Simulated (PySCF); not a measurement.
**Mass spectrum arithmetic for Hf(CCH)4**

Species: Hf(CCH)4, `C#[C][Hf]([C]#C)([C]#C)[C]#C`.

All values are calculated from tables of isotopes.

**Question.** Molar mass and exact mass?

**Answer.** For C8H4Hf, with standard atomic weights, 1 × 178.490 + 8 × 12.011 + 4 × 1.008 = 278.610 g/mol. From the most abundant isotopes (180Hf, 12C, 1H), 1 × 179.946550 + 8 × 12.000000 + 4 × 1.007825 = 279.9779 u.

**Question.** Give the isotope pattern of the molecular ion M+•, merging species of the same nominal mass.

**Answer.** 
```tsv
nominal mass	m/z (centroid)	relative intensity
274	273.9708	0.4
276	275.9722	14.5
277	276.9740	52.4
278	277.9746	79.5
279	278.9768	44.2
280	279.9774	100.0
281	280.9807	8.5
282	281.9841	0.3
```

Lines under 0.1 % of the tallest are left out. One electron mass, 0.00055 u, is taken off. Abundances used (%; other tables differ somewhat): 174Hf 0.16, 176Hf 5.26, 177Hf 18.6, 178Hf 27.28, 179Hf 13.62, 180Hf 35.08; 12C 98.93, 13C 1.07; 1H 99.9885, 2H 0.0115.

**Question.** Elemental analysis, calculated?

**Answer.** Hf 64.06 %, C 34.49 %, H 1.45 %.

**Question.** Protons, neutrons, electrons, and exact less nominal mass of the monoisotopic species?

**Answer.** 124 protons, 156 neutrons and 124 electrons; 279.9779 − 280 = -0.0221 u.

**Question.** Which m/z would the protonated, sodiated and deprotonated molecule have?

**Answer.** [M+H]+ 280.9851, [M+Na]+ 302.9671, [M−H]− 278.9706, for the monoisotopic species (arithmetic only; whether such ions form is another matter).

**Question.** What resolving power m/Δm just matches the spacing of the species with one 13C and with one 2H?

**Answer.** They lie 0.00292 u apart at mass 280.98, so m/Δm is about 96000.

**Question.** List the species in which a single atom is changed from its most abundant isotope.

**Answer.** Intensity in % of the monoisotopic species:

| isotope | mass shift (u) | m/z | intensity (%) |
| --- | --- | --- | --- |
| 174Hf | -6.00650 | 273.9708 | 0.46 |
| 176Hf | -4.00514 | 275.9722 | 14.99 |
| 177Hf | -3.00333 | 276.9740 | 53.02 |
| 178Hf | -2.00285 | 277.9745 | 77.77 |
| 179Hf | -1.00073 | 278.9766 | 38.83 |
| 13C | +1.00335 | 280.9807 | 8.65 |
| 2H | +1.00628 | 280.9836 | 0.05 |

Species under 0.02 % are left out.

Timing: the PBE0-D3(BJ)/def2-SVP geometry optimisation behind this (13 atoms in its input) needed 2.3 min (wall time) on one thread of Arm Neoverse V1, with a peak memory of 0.63 GiB. The host was shared with other jobs, which can slow a run.
